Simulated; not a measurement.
Input:

Input:
```yaml
crystal:
  periodic: [false, false, false]
  atoms:
    - {symbol: Li, position_ang: [-0.00000000, -0.00000000, -1.25868851]}
    - {symbol: O, position_ang: [0.00000000, 0.00000000, 0.31385345]}
    - {symbol: H, position_ang: [0.00000000, 0.00000000, 1.26523792]}
basis:
  gaussian:
    orbitals: def2-TZVPD
hamiltonian:
  xc: {name: LC-wPBE}
output: {forces: true}
```

Q: Predict the final energy.

A: -83.35619 Eh (LC-wPBE/def2-TZVPD). The basis has 66 functions.
